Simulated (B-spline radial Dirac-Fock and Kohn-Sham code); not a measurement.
# Compton profile of Lr⁷¹⁺

System: lawrencium as Lr⁷¹⁺, configuration [Ar] 3d10 4s2 4p2.

The run's input, task.json:

```json
{"items": [{
  "Z": 103,
  "q": 71,
  "cfg": [[1, 0, 2], [2, 0, 2], [2, 1, 6], [3, 0, 2], [3, 1, 6], [3, 2, 10], [4, 0, 2], [4, 1, 2]],
  "A": 266,
  "rrms": 5.9465,
  "do": ["scatter"],
  "s": [0.0, 0.05, 0.06, 0.08, 0.1, 0.12, 0.15, 0.18, 0.22, 0.27, 0.34, 0.42, 0.51, 0.63, 0.77, 0.95, 1.17, 1.44, 1.77, 2.18, 2.68, 3.3, 4.06],
  "pz": [0, 0.1, 0.2, 0.3, 0.4, 0.5, 0.6, 0.8, 1.0, 1.2, 1.4, 1.6, 1.8, 2.0, 2.5, 3.0, 4.0, 5.0, 7.0, 10.0, 15.0, 20.0, 30.0, 40.0, 60.0, 100.0],
  "hv_scatter": [8047.8, 10000, 17479.3, 20000, 50000, 100000, 200000, 1000000]
}]}
```

Command: `python xray_run.py task.json out`

Method: the impulse approximation on Dirac-Fock orbitals of the configuration average with a finite nucleus. Computed with a B-spline atomic structure program. pz is in atomic units of momentum; subshell profiles are per electron, for a selection of subshells; open shells are spread over both j values by their weights.

| pz | J total | J 2s1/2 | J 2p1/2 | J 3s1/2 | J 4p3/2 |
| --- | --- | --- | --- | --- | --- |
| 0 | 0.8855 | 0.0223 | 0.0105 | 0.0477 | 0.0555 |
| 0.5 | 0.8836 | 0.0222 | 0.0105 | 0.0475 | 0.0555 |
| 0.6 | 0.8828 | 0.0222 | 0.0105 | 0.0475 | 0.0555 |
| 0.8 | 0.8808 | 0.0222 | 0.0105 | 0.0473 | 0.0555 |
| 1 | 0.8782 | 0.0222 | 0.0105 | 0.0471 | 0.0555 |
| 1.2 | 0.8750 | 0.0222 | 0.0105 | 0.0469 | 0.0555 |
| 1.4 | 0.8713 | 0.0222 | 0.0105 | 0.0466 | 0.0554 |
| 1.6 | 0.8671 | 0.0221 | 0.0105 | 0.0463 | 0.0554 |
| 1.8 | 0.8623 | 0.0221 | 0.0105 | 0.0460 | 0.0553 |
| 2 | 0.8571 | 0.0221 | 0.0105 | 0.0456 | 0.0551 |
| 2.5 | 0.8421 | 0.0220 | 0.0105 | 0.0444 | 0.0545 |
| 3 | 0.8246 | 0.0218 | 0.0105 | 0.0431 | 0.0536 |
| 4 | 0.7842 | 0.0215 | 0.0105 | 0.0399 | 0.0501 |
| 5 | 0.7396 | 0.0211 | 0.0105 | 0.0361 | 0.0446 |
| 7 | 0.6517 | 0.0201 | 0.0105 | 0.0278 | 0.0297 |
| 10 | 0.5453 | 0.0181 | 0.0104 | 0.0163 | 0.0115 |
| 15 | 0.4041 | 0.0140 | 0.0102 | 0.00586 | 0.00626 |
| 20 | 0.2785 | 0.00995 | 0.00962 | 0.00384 | 0.00443 |
| 30 | 0.1322 | 0.00404 | 0.00780 | 0.00314 | 0.000659 |
| 40 | 0.06953 | 0.00143 | 0.00563 | 0.00132 | 0.000486 |
| 60 | 0.02454 | 0.000519 | 0.00245 | 0.000156 | 0.000228 |
| 100 | 0.006397 | 0.000399 | 0.000461 | 0.000102 | 2.21e-05 |

J(0) = 0.8855. The 4s1/2 subshell gives the largest part, 18 %.

Mean momentum ⟨p⟩ by subshell (a.u.): 1s1/2 142, 2s1/2 50.2, 2p1/2 64.3, 2p3/2 47.4, 3s1/2 24.8, 3p1/2 29.3, 3p3/2 24.4, 3d3/2 29.1, 3d5/2 27.8, 4s1/2 15.3, 4p1/2 17.2, 4p3/2 15.3.
